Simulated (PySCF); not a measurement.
## Spinor energies of Cf(70+) (californium, charge +70)

Start: [Ar] 3d10. Calculated with PySCF 2.14 in an uncontracted even-tempered set (15 s from 25 bohr⁻², ratio 2.8; 13 p from 33 bohr⁻², ratio 2.8; 8 d from 33 bohr⁻², ratio 2.8; 3 f from 120 bohr⁻², ratio 3): generalised Hartree-Fock with the X2C-1e Hamiltonian and a Gaussian nucleus; one run each with spin-orbit coupling (SO) switched off, then screened by Boettger's factors.

```csv
spinor shell,electrons,"ε, spin-free (eV)","ε, screened SO (eV)",weight of nominal j (screened SO),"rms radius, screened SO (bohr)"
1s1/2,2,-140677.5,-140566.6,1.000,0.0138
2s1/2,2,-30918.7,-30885.7,1.000,0.0560
2p1/2,2,-26052.9,-30014.8,1.000,0.0466
2p3/2,4,-26052.9,-24722.6,1.000,0.0568
3s1/2,2,-11260.1,-11251.0,1.000,0.141
3p1/2,2,-9888.9,-10868.2,1.000,0.133
3p3/2,4,-9888.9,-9549.2,1.000,0.153
3d3/2,4,-8839.3,-8995.4,1.000,0.130
3d5/2,6,-8839.3,-8734.4,1.000,0.135
```

```
   quantity     spin-free   screened SO
E (hartree)  -28265.03471  -28391.40993
        M_J             0             0
       ⟨J²⟩         0.000         0.000
       ⟨L²⟩         0.000         0.232
       ⟨S²⟩         0.000         0.232
```

Breit and QED terms are absent; they matter most for the inner s and p1/2 levels.

Densities and radii are taken from the X2C orbitals without a picture-change correction, which distorts them close to the nucleus.

Without spin-orbit coupling the j labels of p, d and f shells carry no meaning; the spin-free column gives the mean over the occupied spinors of each nl shell.
